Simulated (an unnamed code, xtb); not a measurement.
Species: BeCl (charge +1, singlet). SMILES: [Cl][Be+]

Atoms: Be1, Cl2. Bonds: Be1-Cl2.

Optimised bond lengths (Å) and angles (degrees) at several levels: GFN1-xTB with xtb; HF/def2-TZVP with the unnamed code; SVWN5/def2-TZVP with the unnamed code; r2SCAN/def2-TZVP with the unnamed code; B3LYP-D3(BJ)/def2-TZVP with the unnamed code; wB97X-V/def2-TZVP with the unnamed code; MP2/def2-TZVP with the unnamed code.

| coordinate | GFN1-xTB | HF/def2-TZVP | SVWN5/def2-TZVP | r2SCAN/def2-TZVP | B3LYP-D3(BJ)/def2-TZVP | wB97X-V/def2-TZVP | MP2/def2-TZVP |
|---|---|---|---|---|---|---|---|
| Be1-Cl2 | 1.745 | 1.726 | 1.724 | 1.729 | 1.727 | 1.726 | 1.738 |
